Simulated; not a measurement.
Ligand exchange: C2H5Cl + Si(CH3)3(OH) → C2H6O + Si(CH3)3Cl

Species: C2H5Cl (chloroethane) `CCCl`, singlet; Si(CH3)3(OH) (trimethylsilanol), singlet; C2H6O `CCO`, singlet; Si(CH3)3Cl, singlet. The partners trade Cl for OH: C–Cl and Si–OH bonds give way to C–OH and Si–Cl.

Shapes, held fixed at every level: PBE0-D4/def2-TZVP. Flexible molecules stand in one conformer, not always the lowest. Programs: an electronic-structure code. The zero-point and thermal change to 298 K, harmonic and unscaled (PBE0-D4/def2-TZVP), is +3.5 kJ/mol.

Q: Estimate ΔH(298 K) of this reaction.

A: The highest level, CCSD(T)/CBS estimate, gives ΔH(298 K) = +18.5 kJ/mol; the levels span -1.7 to +18.8. They disagree on the sign: 7 of 8 are positive. The column of differences is taken from that level and isn't an error. No measured value is set beside it here. The CBS estimate extrapolates MP2 from def2-TZVPP and def2-QZVPP and adds CCSD(T) − MP2 in the triple-zeta set, cores frozen.

```
               level                    kind  ΔH(298 K) (kJ/mol)  less CCSD(T)/CBS estimate
       HF/def2-TZVPP            Hartree–Fock               +15.9                       -2.6
    SPW92/def2-TZVPP                     LDA               +12.5                       -6.0
 B3LYP-D4/def2-TZVPP           global hybrid               +16.2                       -2.3
  wB97M-V/def2-TZVPP  range-separated hybrid               +15.0                       -3.5
        MP2/def2-SVP     perturbation theory                +0.8                      -17.7
      MP2/def2-TZVPP     perturbation theory               +18.8                       +0.3
    CCSD(T)/def2-SVP   coupled cluster or CI                -1.7                      -20.2
CCSD(T)/CBS estimate   coupled cluster or CI               +18.5                        0.0
```

Cost: 24 of the runs behind this (inputs of 8 to 15 atoms) needed 0.95 s to 16 min of wall time each (median 8.8 s), on 2 to 4 threads of Arm Neoverse V1 (where recorded), plus one NVIDIA H100 GPU for 2 of the runs. Of these: B3LYP-D4/def2-TZVPP single point (4 runs), 2.5 to 15 s each on 2 to 4 threads; PBE0-D4/def2-TZVP vibrational analysis (4 runs), 63 s to 4.7 min each on 2 to 4 threads, plus one NVIDIA H100 GPU for one of the runs. This isn't a like-for-like benchmark. Some hosts and some GPUs were shared, and the program was a development build.
